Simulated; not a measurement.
**One step, two centres**

1,2-elimination, with the central atom changed down its group and all else kept; in the first member these bonds form or tighten: H–N; these break or loosen: B–N, H–S.

Gas-phase electronic energies, without zero-point energy, by CCSD(T) at an estimated basis limit (MP2 extrapolated from triple and quadruple zeta, plus CCSD(T) − MP2 in triple zeta); the program, def2-TZVPP and QZVPP, frozen cores, on PBE0-D4/def2-TZVP structures. Extrapolation: Hartree–Fock as exp(−7.88 √X), correlation as X^−2.97. All energies, in kcal/mol, count from the reactant; the end structure is reached by relaxing down from the saddle. Brackets give SMILES, or, where every atom is bracketed, only which atoms are joined. Steps whose reference was doubtful or whose search ended elsewhere are left out.

| reactants | products | saddle | end structure | saddle by PBE0-D4/TZ |
| --- | --- | --- | --- | --- |
| CH₆BNS ([CH3][B]([NH2])[SH]) | CH₃BS ([CH3][B][S]) + NH₃, still joined by a dative B–N bond | ? | 25.16 | 41.30 |
| CH₆GaNS ([CH3][Ga]([NH2])[SH]) | CH₃GaS ([CH3][Ga][S]) + NH₃, still joined by a dative Ga–N bond | 29.06 | 8.16 | 25.48 |

Q: What is the height of the saddle for CH₆BNS ([CH3][B]([NH2])[SH])? (An estimate is asked for; the value comes from the calculation.)

A: By the calculation: 43.97 kcal/mol relative to the reactant, the higher of the two.

Q: How do the PBE0-D4 saddles lie against the coupled-cluster estimate?

A: Both lower, by 2.68 to 3.59 kcal/mol.

The T1 diagnostic stays at or below 0.015. The filled d shells of Ga are correlated in sets not built for that, so values that involve them are less sure.

For scale, one of the runs: CCSD(T)/def2-TZVPP, 236 basis functions, launched by `dft run in.yaml --threads 4 --pin off --events-out ev --progress --plain --max-ram 9574MiB`. The run took 3.1 min on 4 CPU threads of an Intel Xeon (shared host), with 4.2 GiB of host memory at its peak.
